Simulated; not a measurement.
Consider the isomerisation: `C[Si]1(N)C[SiH2]1` → `C=N[SiH](C)[SiH3]`.

Calculated with an electronic-structure code (gas phase, PBE0-D4/def2-TZVP geometries, no zero-point term in ΔE). CBS: MP2 limit from def2 TZ/QZ plus the TZ coupled-cluster correction, frozen cores. DFT in def2-TZVPP. B3LYP here is the variant with VWN-RPA as its local correlation; programs differ in this. Each species was taken in one conformer, which may not be the lowest. Close contacts that the SMILES don't draw, and that count in the energies: H···Si 1.65 Å in `C[Si]1(N)C[SiH2]1`.

(1) Is it downhill or uphill in electronic energy at CCSD(T)/CBS, and by how much? (Best estimate.)

(2) What do these levels give: r2SCAN-D4, ωB97X-V, ωB97M-V, PBE0, B3LYP, MP2/def2-QZVPP? (Estimate.)

Largest T1 diagnostic among the species: 0.013.

Results:

(1) The program gave: Uphill: ΔE = +32.3 kJ/mol.

(2) The program gave: r2SCAN-D4 38.1, ωB97X-V 23.1, ωB97M-V 46.8, PBE0 42.8, B3LYP 14.0, MP2/def2-QZVPP 41.3 kJ/mol.

In def2-TZVPP, CCSD(T) changes the Hartree–Fock value by +48.7 kJ/mol (the triples alone add +3.2 kJ/mol) and MP2 changes it by +60.0 kJ/mol. From PBE to PBE0 (25 % exact exchange), in def2-TZVPP and without D4, ΔE moves by +3.4 kJ/mol.

Wall-clock times of runs on species here (14 atoms): PBE0-D4/def2-TZVPP single point (2 runs), 4.2 to 7 s each; CCSD(T)/def2-TZVPP single point (2 runs), 7.9 to 22 min each. They ran on 4 threads of Arm Neoverse N1 or Intel Xeon Platinum 8375C. The hosts were shared, and the program was a development build.
